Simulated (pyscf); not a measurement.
H₃C–CH₂–O⁻ -> H₃C–CH⁻–OH, a hydrogen shift (singlet surface; C–H broken, H–O formed). Structures and frequencies: ωB97X-D3(BJ)/def2-SVPD in PySCF. Correlated levels are frozen-core, on RHF or UHF. ΔMP2 is the change of the MP2 total energy from the triple- to the quadruple-zeta basis. Energies in kcal/mol from the reactant's lowest minimum found.

Small-basis levels: PySCF, no dispersion term, spherical d functions. 

Question: In single points B3LYP/LANL2DZ puts the saddle at 59.5 kcal/mol and the reaction energy at +39.9 kcal/mol. Should these be trusted to within a few kcal/mol? Compare with CCSD(T)/def2-TZVPPD + ΔMP2(QZVPPD).

Answer: CCSD(T)/def2-TZVPPD + ΔMP2(QZVPPD) gives ΔE‡ = 58.4 kcal/mol and ΔE = +35.0 kcal/mol. B3LYP/LANL2DZ lies 1.2 kcal/mol over it in the barrier and 4.9 kcal/mol over it in the reaction energy, so on this step it does not hold to within 3.0 kcal/mol. CCSD(T)/def2-TZVPPD + ΔMP2(QZVPPD) has limits of its own. The same reactants have a lower exit, to H₂C⁻–CH₂–OH (barrier +37.4 kcal/mol at ωB97M-D3(BJ)/def2-TZVPD, against +58.9 kcal/mol here). This is the saddle that the search found; another between the same sides may lie lower. The CCSD(T) − MP2 part came from the unnamed code, without density fitting, on the same reference.
